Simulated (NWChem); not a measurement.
InH₄SCl; SMILES of its parts S.[Cl][InH2]

```xyz
7

In     0.6730     0.4253    -0.0063
H      1.3474     0.5013    -1.5816
H      1.3289     0.4428     1.5817
Cl    -1.6603     1.0605    -0.0052
S     -0.3420    -2.2467    -0.0460
H     -0.4603    -2.3286     1.2978
H     -1.4947    -1.5361    -0.1657
```
Atoms are numbered in this order, from 1.

Computed with NWChem. Structure relaxed at the PBE0/def2-SVP level. def2 effective core potentials on In; no spin-orbit coupling. Ions are spin-unrestricted doublets at the neutral geometry; other ion states weren't tried.

Task: What does the run give for LRC-wPBEh/def2-SVP? Quantities: vertical ionisation energy, ΔSCF (eV); −ε(HOMO) (eV).

Result: 
```yaml
vertical ionisation energy, ΔSCF (eV): 10.10
"−ε(HOMO) (eV)": 9.55
```
